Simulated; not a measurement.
Species: C$_{5}$H$_{6}$N, SMILES `C1=CC[N+]C=C1` with one electron removed (charge 2, multiplicity 2).

Question: Give a relaxed geometry from PBE0-D4/def2-TZVP.

Answer: Several could match; the one computed here: the end point of this relaxation, one of several conformers (outside a Z-matrix the atoms follow the SMILES, hydrogens last).
Z-matrix (Å, degrees):
```
C
C 1 1.3921
C 2 1.3761 1 119.76
H 2 1.0891 3 120.04 1 179.99
H 3 1.0911 2 122.98 4 0.02
H 1 1.0929 2 122.33 4 0.03
C 1 1.4692 6 116.07 2 -179.97
N 7 1.3897 1 110.23 6 179.99
C 8 1.2515 7 134.04 1 0.00
H 9 1.0973 8 122.40 7 -179.96
H 7 1.1160 8 111.30 9 -122.96
H 7 1.1160 11 102.84 8 119.25
```
